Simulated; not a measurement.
Ionisation ladder of iodine, from I22+ to I43+. Each ion is in the ground configuration listed by NIST, and IE = E(next ion) - E(this ion). Calculated with a radial shooting solver on a logarithmic mesh with Libxc functionals: scalar-relativistic Kohn-Sham, PBE, spin-polarised, spherical densities, finite nucleus; open shells are filled with parallel spins first (spin-orbit coupling, left out, can overturn this in heavy ions); Fermi nuclear charge, rms radius 4.75 fm.

[
 {"species": "I22+", "configuration": "[Ar] 3d10 4s2 4p1", "E (hartree)": "-6900.47993", "IE, Delta-SCF (eV)": "674.91", "-e(HOMO) (eV)": "659.27", "HOMO": "4p up", "IE, NIST (eV)": "683", "kind": "theory", "error (eV)": "-8.1"},
 {"species": "I23+", "configuration": "[Ar] 3d10 4s2", "E (hartree)": "-6875.67748", "IE, Delta-SCF (eV)": "768.36", "-e(HOMO) (eV)": "752.25", "HOMO": "4s", "IE, NIST (eV)": "762", "kind": "theory", "error (eV)": "+6.4"},
 {"species": "I24+", "configuration": "[Ar] 3d10 4s1", "E (hartree)": "-6847.44061", "IE, Delta-SCF (eV)": "805.26", "-e(HOMO) (eV)": "788.90", "HOMO": "4s up", "IE, NIST (eV)": "800.8", "kind": "semi-emp.", "error (eV)": "+4.5"},
 {"species": "I25+", "configuration": "[Ar] 3d10", "E (hartree)": "-6817.84787", "IE, Delta-SCF (eV)": "1402.3", "-e(HOMO) (eV)": "1364.4", "HOMO": "3d", "IE, NIST (eV)": "1397", "kind": "theory", "error (eV)": "+5.3"},
 {"species": "I26+", "configuration": "[Ar] 3d9", "E (hartree)": "-6766.31501", "IE, Delta-SCF (eV)": "1479.8", "-e(HOMO) (eV)": "1441.3", "HOMO": "3d down", "IE, NIST (eV)": "1472", "kind": "theory", "error (eV)": "+7.8"},
 {"species": "I27+", "configuration": "[Ar] 3d8", "E (hartree)": "-6711.93434", "IE, Delta-SCF (eV)": "1558.5", "-e(HOMO) (eV)": "1519.4", "HOMO": "3d down", "IE, NIST (eV)": "1553", "kind": "theory", "error (eV)": "+5.5"},
 {"species": "I28+", "configuration": "[Ar] 3d7", "E (hartree)": "-6654.66100", "IE, Delta-SCF (eV)": "1638.3", "-e(HOMO) (eV)": "1598.7", "HOMO": "3d down", "IE, NIST (eV)": "1639", "kind": "theory", "error (eV)": "-0.7"},
 {"species": "I29+", "configuration": "[Ar] 3d6", "E (hartree)": "-6594.45408", "IE, Delta-SCF (eV)": "1719.1", "-e(HOMO) (eV)": "1679.1", "HOMO": "3d down", "IE, NIST (eV)": "1720", "kind": "theory", "error (eV)": "-0.9"},
 {"species": "I30+", "configuration": "[Ar] 3d5", "E (hartree)": "-6531.27793", "IE, Delta-SCF (eV)": "1825.1", "-e(HOMO) (eV)": "1783.2", "HOMO": "3d up", "IE, NIST (eV)": "1812", "kind": "theory", "error (eV)": "+13.1"},
 {"species": "I31+", "configuration": "[Ar] 3d4", "E (hartree)": "-6464.20693", "IE, Delta-SCF (eV)": "1910.7", "-e(HOMO) (eV)": "1868.3", "HOMO": "3d up", "IE, NIST (eV)": "1911", "kind": "theory", "error (eV)": "-0.3"},
 {"species": "I32+", "configuration": "[Ar] 3d3", "E (hartree)": "-6393.98899", "IE, Delta-SCF (eV)": "1997.5", "-e(HOMO) (eV)": "1954.5", "HOMO": "3d up", "IE, NIST (eV)": "1999", "kind": "theory", "error (eV)": "-1.5"},
 {"species": "I33+", "configuration": "[Ar] 3d2", "E (hartree)": "-6320.58185", "IE, Delta-SCF (eV)": "2085.3", "-e(HOMO) (eV)": "2041.8", "HOMO": "3d up", "IE, NIST (eV)": "2093", "kind": "theory", "error (eV)": "-7.7"},
 {"species": "I34+", "configuration": "[Ar] 3d1", "E (hartree)": "-6243.94742", "IE, Delta-SCF (eV)": "2174.0", "-e(HOMO) (eV)": "2130.1", "HOMO": "3d up", "IE, NIST (eV)": "2181", "kind": "theory", "error (eV)": "-7.0"},
 {"species": "I35+", "configuration": "[Ar]", "E (hartree)": "-6164.05339", "IE, Delta-SCF (eV)": "2456.4", "-e(HOMO) (eV)": "2417.8", "HOMO": "3p", "IE, NIST (eV)": "2431", "kind": "theory", "error (eV)": "+25.4"},
 {"species": "I36+", "configuration": "[Ne] 3s2 3p5", "E (hartree)": "-6073.78209", "IE, Delta-SCF (eV)": "2535.1", "-e(HOMO) (eV)": "2496.7", "HOMO": "3p down", "IE, NIST (eV)": "2510", "kind": "theory", "error (eV)": "+25.1"},
 {"species": "I37+", "configuration": "[Ne] 3s2 3p4", "E (hartree)": "-5980.61783", "IE, Delta-SCF (eV)": "2612.8", "-e(HOMO) (eV)": "2575.1", "HOMO": "3p down", "IE, NIST (eV)": "2598", "kind": "theory", "error (eV)": "+14.8"},
 {"species": "I38+", "configuration": "[Ne] 3s2 3p3", "E (hartree)": "-5884.59765", "IE, Delta-SCF (eV)": "2716.3", "-e(HOMO) (eV)": "2676.3", "HOMO": "3p up", "IE, NIST (eV)": "2680", "kind": "theory", "error (eV)": "+36.3"},
 {"species": "I39+", "configuration": "[Ne] 3s2 3p2", "E (hartree)": "-5784.77526", "IE, Delta-SCF (eV)": "2797.7", "-e(HOMO) (eV)": "2757.9", "HOMO": "3p up", "IE, NIST (eV)": "2836", "kind": "theory", "error (eV)": "-38.3"},
 {"species": "I40+", "configuration": "[Ne] 3s2 3p1", "E (hartree)": "-5681.96152", "IE, Delta-SCF (eV)": "2878.0", "-e(HOMO) (eV)": "2838.9", "HOMO": "3p up", "IE, NIST (eV)": "2926", "kind": "theory", "error (eV)": "-48.0"},
 {"species": "I41+", "configuration": "[Ne] 3s2", "E (hartree)": "-5576.19711", "IE, Delta-SCF (eV)": "3106.5", "-e(HOMO) (eV)": "3070.4", "HOMO": "3s", "IE, NIST (eV)": "3096", "kind": "theory", "error (eV)": "+10.5"},
 {"species": "I42+", "configuration": "[Ne] 3s1", "E (hartree)": "-5462.03692", "IE, Delta-SCF (eV)": "3193.9", "-e(HOMO) (eV)": "3157.5", "HOMO": "3s up", "IE, NIST (eV)": "3185.5", "kind": "semi-emp.", "error (eV)": "+8.4"},
 {"species": "I43+", "configuration": "[Ne]", "E (hartree)": "-5344.66199", "IE, Delta-SCF (eV)": "7442.6", "-e(HOMO) (eV)": "7333.7", "HOMO": "2p", "IE, NIST (eV)": "7337", "kind": "theory", "error (eV)": "+105.6"}
]

Reference values: NIST Atomic Spectra Database (exp. = measured, semi-emp. = semi-empirical, theory = theoretical value adopted there). The ionisation energy per charge of the ion left behind rises most, in proportion, at I43+ ([Ne]), from 74.278 to 169.15 eV. Open shells are spherical and high-spin; term and fine-structure splittings are not resolved. Spin-orbit splitting is averaged out at the scalar-relativistic level.

Cost: 23 timed runs behind this took 0.08 to 0.17 s of wall time each (median 0.13 s), on one thread (processor not recorded).
